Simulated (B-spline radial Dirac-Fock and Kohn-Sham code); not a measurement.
Ionisation energies of americium ions, computed and tabulated

The computed values come from a radial B-spline solver: Dirac-Fock energy differences between relaxed states, corrected for Breit and QED terms. Each value is the difference of the configuration-average energies of two neighbouring ions in their tabulated ground configurations. The model has no electron correlation. NIST's values refer to the lowest levels; many for high charge states are themselves semi-empirical or theoretical. Where a p, d or f shell is open in either ion the computed value averages over both j values and all terms, while the table refers to the lowest levels; that difference holds spin-orbit splitting (largest in heavy or highly charged ions), term energies where several electrons share open shells, and correlation, and it can reach 10 % or more.

```
  ion      configuration  computed (eV)  NIST (eV)         kind  NIST − computed (eV)
Am⁵⁷⁺           [Kr] 4d2         3518.1   3563 ± 6  theoretical                +44.87
Am⁵⁸⁺           [Kr] 4d1         3598.2   3641 ± 6  theoretical                +42.84
Am⁵⁹⁺  [Ar] 3d10 4s2 4p6         4077.6   3956 ± 7  theoretical               -121.60
Am⁶⁰⁺  [Ar] 3d10 4s2 4p5         4157.2  4033 ± 10  theoretical               -124.23
Am⁶¹⁺  [Ar] 3d10 4s2 4p4         4237.3  4115 ± 12  theoretical               -122.33
Am⁶²⁺  [Ar] 3d10 4s2 4p3         4317.9  4191 ± 15  theoretical               -126.91
Am⁶³⁺  [Ar] 3d10 4s2 4p2         4399.0  4642 ± 19  theoretical               +243.03
Am⁶⁴⁺  [Ar] 3d10 4s2 4p1         4480.5  4733 ± 24  theoretical               +252.49
Am⁶⁵⁺      [Ar] 3d10 4s2         4958.2  4960 ± 30  theoretical                 +1.83
Am⁶⁶⁺      [Ar] 3d10 4s1         5047.3  5050 ± 40  theoretical                 +2.73
Am⁶⁷⁺          [Ar] 3d10         8133.6  8040 ± 40  theoretical                -93.55
Am⁶⁸⁺           [Ar] 3d9         8313.5  8210 ± 50  theoretical               -103.48
Am⁶⁹⁺           [Ar] 3d8         8495.0  8390 ± 50  theoretical               -105.02
```

**Question.** Where in this range is the largest relative jump, and why?

**Answer.** From Am⁶⁶⁺ (5047.3 eV) to Am⁶⁷⁺ (8133.6 eV), a factor of 1.61. The configuration goes from [Ar] 3d10 4s1 to [Ar] 3d10, so the next electron comes out of a deeper subshell.
